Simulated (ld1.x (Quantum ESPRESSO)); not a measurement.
## LDA (PZ) PAW dataset for Fe, scalar-relativistic all-electron reference.

ld1.x (Quantum ESPRESSO) 7.5 input, shortened:

```
&input
   title='Fe', zed=26., rel=1, dft='PZ', iswitch=3,
   config='[Ar] 3d6.5 4s1.5 4p0'
 /
 &inputp
   pseudotype=3, lpaw=.true., tm=.true., lloc=-1, rcloc=1.75,
   nlcc=.true., new_core_ps=.true., rcore=0.65,
   which_augfun='PSQ', rmatch_augfun=0.95
 /
6
3S  1  0   2.00   0.00  1.25  1.35  0.0
4S  2  0   1.50   0.00  1.25  1.35  0.0
3P  2  1   6.00   0.00  1.40  1.80  0.0
4P  3  1   0.00   0.00  1.40  1.80  0.0
3D  3  2   6.50   0.00  0.90  0.95  0.0
3D  3  2   0.00   0.05  0.90  0.95  0.0
 &test
   configts(1)='3s2 3p6 3d6.5 4s1.5 4p0'
 /
```

(1) Does this generation succeed?

Answers

(1) No. ld1.x (Quantum ESPRESSO) 7.5 stopped with "find_q: problem finding q": no Bessel wave vectors were found for the pseudised augmentation function at its matching radius.

Time and hardware: the calculation behind this lasted 0.19 s of wall time on one thread (processor not recorded).
